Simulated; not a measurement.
`OB(Cl)CF` + H–F → `OB(F)CF` + HCl  (ligand exchange at a B–Cl bond)

Program: an electronic-structure code. Geometries: PBE0-D4/def2-TZVP. ΔE: electronic, gas phase. CCSD(T)/CBS is the MP2 limit (def2-TZVPP, def2-QZVPP) plus CCSD(T) − MP2 in def2-TZVPP, frozen cores. This one scheme is used for every species. DFT in def2-TZVPP. One conformer a species, not always the lowest.

| level | ΔE (kJ/mol) |
| --- | --- |
| LDA (SPW92) | -74.6 |
| BHLYP | -86.7 |

(1) What does CCSD(T)/CBS give? (Estimate.)

(2) What do rigid-rotor, harmonic-oscillator terms from PBE0-D4/def2-TZVP frequencies (298.15 K, 1 bar) make of the CCSD(T)/CBS value? (Best estimate.)

Largest T1 diagnostic among the species: 0.012.

Results:

(1) The calculation gave: -71.8 kJ/mol. The listed levels differ from it by -2.8, -14.9 kJ/mol.

(2) The calculation gave: ΔZPE = -1.8 kJ/mol, ΔH = -74.7 kJ/mol, ΔS = -4 J/(mol·K), ΔG = -73.6 kJ/mol.

The D4 term adds +5.3 kJ/mol with B3LYP and +2.8 kJ/mol with PBE0; it sums over pairs of atoms, weighted by their polarisabilities, and B3LYP, whose exchange is more repulsive, gets the larger term. Leaving LDA and LC-ωPBE aside and taking each functional with its dispersion term where it has one, the values, not all of them listed here, spread over 19.8 kJ/mol, from CAM-B3LYP-D4 to revPBE-D4.

B3LYP here is the variant with VWN-RPA as its local correlation; programs differ in this.

CCSD(T)/CBS has its own doubt, a few kJ/mol and more with outer-core shells, so smaller differences from it don't rank the levels.

Wall times of runs on species here (2 to 8 atoms): revPBE-D4/def2-TZVPP single point (4 runs), 0.15 to 2 s each; PBE-D4/def2-TZVPP single point (4 runs), 0.2 to 2.5 s each; PBE0-D4/def2-TZVP relaxation (4 runs), 0.65 to 34 s each; PBE0-D4/def2-TZVP vibrational analysis (4 runs), 1.2 s to 2 min each. They ran on 2 threads of AMD EPYC 9R45 or Arm Neoverse V2 (where recorded). Some hosts were shared, so the times are rough. The program was a development build.
